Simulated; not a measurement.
`[SiH3]C1=C[SiH2]1` + `N[CH2][GeH3]` → `[SiH3]N[CH2][GeH3]` + `C1=C[SiH2]1`  (ligand exchange at the Si–C bond)

Program: an electronic-structure code. Geometries: PBE0-D4/def2-TZVP. ΔE: electronic, gas phase. CBS: MP2 limit from def2 TZ/QZ plus the TZ coupled-cluster correction, frozen cores. Functionals use def2-TZVPP. HSE06 is defined as in plane-wave codes. For Ge outer-core shells are correlated without core-valence functions, which leaves a few kJ/mol of doubt a bond. Scalar relativity is left out up to krypton. One conformer a species, not always the lowest.

`[SiH3]C1=C[SiH2]1`:

```xyz
10

Si    1.738    0.310    0.052
C    -0.074   -0.005   -0.100
C    -1.012   -0.095   -1.047
Si   -1.733   -0.363    0.580
H     2.363    0.536   -1.280
H     1.954    1.508    0.904
H     2.383   -0.859    0.704
H    -1.012   -0.003   -2.127
H    -2.521    0.692    1.258
H    -2.085   -1.721    1.055
```

`N[CH2][GeH3]`:

```xyz
10

N     0.545    1.255   -0.698
C    -0.135    0.607    0.413
Ge   -0.401   -1.299    0.012
H     1.476    0.879   -0.822
H     0.646    2.249   -0.533
H     0.367    0.698    1.387
H    -1.129    1.047    0.526
H     0.958   -1.926   -0.359
H    -1.367   -1.475   -1.170
H    -0.960   -2.034    1.245
```

`[SiH3]N[CH2][GeH3]`:

Cartesian coordinates in Å:
```
Si 1.193 -0.922 1.649
N -0.103 -0.361 0.670
C 0.024 -0.168 -0.761
Ge -1.178 1.257 -1.397
H 0.729 -0.890 3.060
H 1.662 -2.306 1.336
H 2.359 -0.019 1.453
H -1.045 -0.541 0.980
H 1.047 0.149 -0.990
H -0.155 -1.082 -1.344
H -0.743 2.612 -0.818
H -2.604 0.942 -0.903
H -1.187 1.329 -2.935
```

`C1=C[SiH2]1`:

Cartesian coordinates in Å:
```
C -0.211 0.957 -0.188
C -0.365 0.213 0.904
Si 0.363 -0.737 -0.451
H -0.412 1.985 -0.463
H -0.748 0.371 1.904
H -0.434 -1.715 -1.230
H 1.806 -1.074 -0.476
```

| level | ΔE (kJ/mol) | difference from CCSD(T)/CBS |
| --- | --- | --- |
| r2SCAN-D4 | -23.1 | 1.4 |
| B97M-V | -24.3 | 0.2 |
| HSE06-D4 | -20.9 | 3.6 |
| BLYP | -22.2 | 2.3 |
| r2SCAN0 | -24.6 | -0.1 |
| LC-ωPBE | -25.9 | -1.4 |
| CCSD/def2-SVP | -23.3 | 1.2 |
| MP2/def2-TZVPP | -25.2 | -0.7 |
| SCS-MP2/def2-TZVPP | -26.5 | -2.0 |
| CCSD/CBS(def2) | -26.1 | -1.6 |
| CCSD(T)/CBS | -24.5 | 0 |

Largest T1 diagnostic among the species: 0.013.

In def2-TZVPP, CCSD(T) changes the Hartree–Fock value by +6.3 kJ/mol (the triples alone add +1.6 kJ/mol) and MP2 changes it by +5.7 kJ/mol. Leaving LDA and LC-ωPBE aside and taking each functional with its dispersion term where it has one, the values, not all of them listed here, spread over 10.4 kJ/mol, from CAM-B3LYP-D4 to PBE-D4. LDA lies −5.9 kJ/mol from PBE without D4.

CCSD(T)/CBS has its own doubt, a few kJ/mol and more with outer-core shells, so smaller differences from it don't rank the levels.

Wall times of runs on species here (7 to 13 atoms): LC-wPBE/def2-TZVPP single point (4 runs), 1.7 to 3.2 s each; CAM-B3LYP-D4/def2-TZVPP single point (4 runs), 2.1 to 4 s each; PBE0-D4/def2-TZVPP single point (4 runs), 2.5 to 5.5 s each; B3LYP-D4/def2-TZVPP single point (4 runs), 4.6 to 7 s each; PBE0-D4/def2-TZVP relaxation (4 runs), 15 to 74 s each; PBE0-D4/def2-TZVP vibrational analysis (4 runs), 27 s to 2.5 min each. They ran on 2 to 4 threads of various Arm Neoverse and Intel Xeon processors (where recorded). Some hosts were shared with other jobs. The program was a development build.
